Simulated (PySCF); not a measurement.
Two-component Hartree-Fock for Rf⁶⁹⁺ (rutherfordium, charge +69)

Start: [Ar] 3d10 4s2 4p5; 4p1/2 filled at m_j = -1/2, +1/2; 4p3/2 filled at m_j = -1/2, +1/2, +3/2. Calculated with PySCF 2.14 in an even-tempered Gaussian basis (15 s from 14 bohr⁻², ratio 2.8; 14 p from 18 bohr⁻², ratio 2.8; 9 d from 32 bohr⁻², ratio 2.8; 4 f from 77 bohr⁻², ratio 3): generalised Hartree-Fock with the X2C-1e Hamiltonian and a Gaussian nucleus; spin-orbit coupling (SO) screened by Boettger's factors.

| spinor shell | electrons | ε, screened SO (eV) | weight of nominal j (screened SO) | rms radius, screened SO (bohr) |
| --- | --- | --- | --- | --- |
| 1s1/2 | 2 | -162301.2 | 1.000 | 0.0125 |
| 2s1/2 | 2 | -35672.7 | 1.000 | 0.0507 |
| 2p1/2 | 2 | -34691.7 | 1.000 | 0.0419 |
| 2p3/2 | 4 | -27496.2 | 1.000 | 0.0531 |
| 3s1/2 | 2 | -12558.1 | 1.000 | 0.129 |
| 3p1/2 | 2 | -12126.0 | 1.000 | 0.121 |
| 3p3/2 | 4 | -10330.7 | 1.000 | 0.142 |
| 3d3/2 | 4 | -9700.7 | 1.000 | 0.122 |
| 3d5/2 | 6 | -9362.0 | 1.000 | 0.127 |
| 4s1/2 | 2 | -5989.3 | 1.000 | 0.270 |
| 4p1/2 | 2 | -5806.4 | 1.000 | 0.261 |
| 4p3/2 | 3 | -5202.9 | 1.000 | 0.286 |

```
   quantity   screened SO
E (hartree)  -34360.57714
        M_J           3/2
       ⟨J²⟩         3.750
       ⟨L²⟩         2.334
       ⟨S²⟩         1.085
```

Each row is a mean over spinors that exchange with the open shell spreads, by up to 19.635 eV (4s1/2).

Breit and QED terms are absent; they matter most for the inner s and p1/2 levels.

Densities and radii are taken from the X2C orbitals without a picture-change correction, which distorts them close to the nucleus.

Run time: the PySCF run behind this took 10 s of wall time on one thread of Arm Neoverse V1. The host was shared with other jobs, which can slow a run. Work shared with other runs, such as the integrals, isn't counted.
